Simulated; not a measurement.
C₂H₈ClNSi (`C[SiH](Cl)CN`), relaxed with RKS PBE0-D4/def2-TZVP from a PBE-D4/def2-SVP geometry. The force threshold is 0.005 eV/Å; the program also tests the step.

The species carries charge 0 and has multiplicity 1.

Start:

```xyz
13

C    -0.533   -1.797    0.975
Si   -0.204    0.043    0.772
Cl    1.600    0.516    1.752
C     0.046    0.533   -1.039
N     0.441    1.935   -1.134
H    -0.611   -2.070    2.046
H    -1.486   -2.074    0.478
H     0.284   -2.396    0.524
H    -1.278    0.868    1.419
H     0.736   -0.218   -1.512
H    -0.942    0.385   -1.535
H     0.616    2.201   -2.111
H     1.329    2.074   -0.634
```

```csv
step,energy (eV),largest force (eV/Å),largest move (Å)
1,-24087.0101,0.558,0.000
2,-24087.0621,0.215,0.030
3,-24087.0679,0.056,0.021
4,-24087.0683,0.020,0.008
5,-24087.0684,0.015,0.005
6,-24087.0685,0.006,0.008
7,-24087.0685,0.003,0.002
```

End:

```xyz
13

C    -0.534   -1.781    0.964
Si   -0.183    0.035    0.771
Cl    1.590    0.478    1.754
C     0.052    0.517   -1.023
N     0.431    1.917   -1.144
H    -0.632   -2.045    2.018
H    -1.468   -2.042    0.458
H     0.271   -2.382    0.534
H    -1.232    0.863    1.413
H     0.747   -0.199   -1.493
H    -0.921    0.365   -1.508
H     0.593    2.173   -2.109
H     1.286    2.101   -0.634
```

Run time 26 s (4 threads of an Arm Neoverse V2 on a shared host); peak host memory 0.62 GiB.
